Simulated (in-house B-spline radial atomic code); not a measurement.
# Db: [Rn] 5f14 6d2 7s2 9f1 (an excited or competing configuration)

All numbers are computed (Dirac-Hartree-Fock, average of configuration; Fermi nucleus of rms radius 5.95995 fm) with a B-spline radial code for spherical atoms, not measured.

Effective charges: Z_r = [3n² - l(l+1)]/(2<r>) from the radius, Z_e = n√(-2ε) from the energy, and Slater's rules. Values are occupation-weighted means over j. An effective charge above Z reflects the relativistic contraction of the inner shells.

| shell | electrons | ε (eV) | <r> (bohr) | Z_r | Z_e | Slater |
| --- | --- | --- | --- | --- | --- | --- |
| 1s | 2 | -162050 | 0.01106 | 135.62 | 109.13 | 104.70 |
| 2s | 2 | -32153 | 0.04546 | 131.99 | 97.22 | 100.85 |
| 2p | 6 | -26094 | 0.04407 | 113.45 | 87.59 | 100.85 |
| 3s | 2 | -8554.2 | 0.1194 | 113.07 | 75.22 | 93.75 |
| 3p | 6 | -6875 | 0.1256 | 99.53 | 67.44 | 93.75 |
| 3d | 10 | -5354.9 | 0.1174 | 89.43 | 59.52 | 83.85 |
| 4s | 2 | -2404 | 0.2569 | 93.42 | 53.17 | 77.25 |
| 4p | 6 | -1842.9 | 0.2796 | 82.27 | 46.55 | 77.25 |
| 4d | 10 | -1275.8 | 0.2921 | 71.89 | 38.73 | 65.85 |
| 4f | 14 | -773.41 | 0.2804 | 64.18 | 30.16 | 54.45 |
| 5s | 2 | -602.12 | 0.5199 | 72.14 | 33.26 | 47.35 |
| 5p | 6 | -415.22 | 0.5867 | 62.21 | 27.62 | 47.35 |
| 5d | 10 | -215.82 | 0.6797 | 50.76 | 19.91 | 33.85 |
| 6s | 2 | -106.55 | 1.124 | 48.06 | 16.79 | 15.35 |
| 6p | 6 | -56.509 | 1.398 | 37.92 | 12.23 | 15.35 |
| 5f | 14 | -42.359 | 0.8922 | 35.30 | 8.82 | 22.45 |
| 7s | 2 | -14.757 | 3.011 | 24.41 | 7.29 | 4.15 |
| 6d | 2 | -14.262 | 2.259 | 22.58 | 6.14 | 4.65 |
| 9f | 1 | -0.27834 | 67.28 | 1.72 | 1.29 | 1.00 |

The least bound orbital is 9f5/2 at -0.2783 eV, and it is also the most diffuse (<r> = 67.28 bohr).

Spin-orbit splittings of the orbital energies (j = l + 1/2 above j = l - 1/2 when positive): 2p 7578 eV, 3p 1819 eV, 3d 332.8 eV, 4p 509.9 eV, 4d 88.04 eV, 4f 24.85 eV, 5p 136.3 eV, 5d 20.45 eV, 6p 25.12 eV, 5f 3.563 eV, 6d 0.9373 eV, 9f -2.131e-05 eV.

For the 1s electron the small component carries 17.5 % of the norm, the zero-frequency Breit interaction raises the level by 822.7 eV, self-energy by 616.3 eV, and vacuum polarisation lowers it by 191 eV.

The calculation behind this needed 9.8 s of wall time on one thread (processor not recorded).
